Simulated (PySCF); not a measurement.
[OsCp(CO)2(CS)]+, C₈H₅O₂OsS (charge +1 and singlet state).
SMILES: `[O+]#[C-]->[Os+2]1234(<-[C-]#[O+])(<-[C-]#[S+])<-[cH]5[cH]->1[cH]->2[cH-]->3[cH]->45`

Level of theory: TDDFT CAM-B3LYP/def2-SVPD, vertical, gas phase, core orbitals frozen in the response, def2 core potentials past Kr in PySCF. Geometry: PBE0-D3(BJ)/def2-SVP; no solvent, vibrations or thermal averaging. Spin–orbit coupling is left out.

Each state is given a Gaussian of 0.3 eV full width at half maximum, with ε(max) = 2.175×10⁸ f / Δν̃ (Δν̃ the width in cm⁻¹). The cross-section is σ = 3.8235×10⁻²¹ ε cm², given in Mb (10⁻¹⁸ cm²). The width is an assumption, not a result. The curve ends short of the highest state used, and states not computed would add to its high-energy end.

| E (eV) | σ (Mb) |
| --- | --- |
| 3.60 | 0.00 |
| 3.67 | 0.00 |
| 3.73 | 0.00 |
| 3.80 | 0.01 |
| 3.87 | 0.03 |
| 3.93 | 0.05 |
| 4.00 | 0.08 |
| 4.07 | 0.11 |
| 4.13 | 0.19 |
| 4.20 | 0.49 |
| 4.27 | 1.22 |
| 4.33 | 2.22 |
| 4.40 | 3.40 |
| 4.47 | 3.88 |
| 4.53 | 3.47 |
| 4.60 | 2.40 |
| 4.67 | 1.42 |
| 4.73 | 1.09 |
| 4.80 | 1.56 |
| 4.87 | 2.96 |
| 4.93 | 4.61 |
| 5.00 | 6.38 |
| 5.07 | 7.75 |
| 5.13 | 9.08 |

**Question.** Where are the band maxima, and which computed states make them?

**Answer.** 278 nm (4.47 eV), ε about 1000, made up of S2 (98%) (ε in L mol⁻¹ cm⁻¹; maxima over ε = 5, shares over 10%). At its high-energy end, 5.13 eV, the curve is still rising (ε about 2400, from S4 and S6). The states used: S1 4.05 eV (f 0.0002); S2 4.46 eV (f 0.011); S3 4.67 eV (f 0.0008); S4 5.02 eV (f 0.016); S5 5.10 eV (f 0.0005); S6 5.29 eV (f 0.029); S7 5.31 eV (f 0.0044); S8 5.54 eV (f 0.0031); S9 5.67 eV (f 0.038); S10 5.73 eV (f 0.0020).

**Question.** What would ε be at 4.47 eV, the highest of these maxima, with half the width (0.15 eV)?

**Answer.** About 1980 L mol⁻¹ cm⁻¹ against 1020, a factor of about 1.95; a lone state at its own centre would give exactly 2.

**Question.** On this curve, what absorbance would a 10⁻⁴ mol/L sample give at 280 nm over a 1 cm path?

**Answer.** 280 nm is 4.428 eV, where ε is about 970 L mol⁻¹ cm⁻¹, so A = ε c l ≈ 0.097 (Beer–Lambert, with the gas-phase spectrum and the assumed width).

**Question.** Coming from long wavelengths, where does ε first pass 100 L mol⁻¹ cm⁻¹?

**Answer.** At about 296 nm (4.18 eV), 0.13 eV above S1.

Run time: the TDDFT CAM-B3LYP/def2-SVPD run behind this (17 atoms in its input) needed 4.9 min (wall time) on one thread of Arm Neoverse V1, with a peak memory of 1.8 GiB. The host was shared, so the time is rough.
